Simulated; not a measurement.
Stretching the N5–H6 bond in H6InN (SMILES N.[InH3]) (multiplicity 1 held, fragments rigid). Energies count from the point at 1.014 Å.
Geometry at that point (charge 0, multiplicity 1):
| atom | x (Å) | y (Å) | z (Å) |
|---|---|---|---|
| In | -0.3196 | -0.0495 | 0.2361 |
| H | 0.5399 | -0.8025 | 1.5501 |
| H | -0.7235 | 1.6402 | 0.3527 |
| H | -1.2110 | -1.0539 | -0.8723 |
| N | 1.6192 | 0.2510 | -1.1964 |
| H | 1.3560 | 0.6955 | -2.0691 |
| H | 2.0478 | -0.6421 | -1.4135 |
| H | 2.3147 | 0.8332 | -0.7427 |

R- and RO- levels are restricted; in cc, def2 and unpolarised 6-31G sets they are followed outwards from rest. U- levels take the lowest unrestricted solution at each point, which mixes spins at long bonds. Active spaces are followed from a long bond inwards. Curves can end on different states.

Cores are frozen in the correlated methods. Filled d and f shells under p-block atoms count as core.

Programs: an electronic-structure code (Gaussian basis) for Hartree–Fock, density functionals and correlated methods. Values without a source in brackets are computed. In def2 rows elements past Kr take small-core potentials, without spin–orbit coupling.

```json
[
 {"level": "R-HF/def2-SVP", "energy at R = 3.245 Å (kJ/mol)": "893.8"},
 {"level": "U-HF/def2-SVP", "energy at R = 3.245 Å (kJ/mol)": "390.0"},
 {"level": "R-MP2/def2-SVP", "energy at R = 3.245 Å (kJ/mol)": "603.3"},
 {"level": "U-MP2/def2-SVP", "energy at R = 3.245 Å (kJ/mol)": "505.1"},
 {"level": "R-SCS-MP2/def2-SVP", "energy at R = 3.245 Å (kJ/mol)": "?"},
 {"level": "U-SCS-MP2/def2-SVP", "energy at R = 3.245 Å (kJ/mol)": "503.7"},
 {"level": "R-CCSD/def2-SVP", "energy at R = 3.245 Å (kJ/mol)": "548.2"},
 {"level": "U-CCSD(T)/def2-SVP", "energy at R = 3.245 Å (kJ/mol)": "497.8"},
 {"level": "FIC-MRCISD+Q on CASSCF(2,2)/def2-SVP", "energy at R = 3.245 Å (kJ/mol)": "495.0"}
]
```

At this length restricted coupled cluster ends too high (R-CCSD 548.2 kJ/mol against 495.0 from FIC-MRCISD+Q): this is a failure of the method on a closed-shell reference, not the bond's true energy.

Question: Complete the blanks.

Answer: 
- R-SCS-MP2/def2-SVP, energy at R = 3.245 Å (kJ/mol): 561.5

Doubts at one or more of the structures used: a restricted determinant that unrestricted orbitals would lower (R-HF/def2-SVP, R-MP2/def2-SVP, R-SCS-MP2/def2-SVP, R-CCSD/def2-SVP); a spin-contaminated determinant (U-HF/def2-SVP, U-MP2/def2-SVP, U-SCS-MP2/def2-SVP, U-CCSD(T)/def2-SVP); other coupled-cluster roots lie near (R-CCSD/def2-SVP).

The program is a first-principles code.
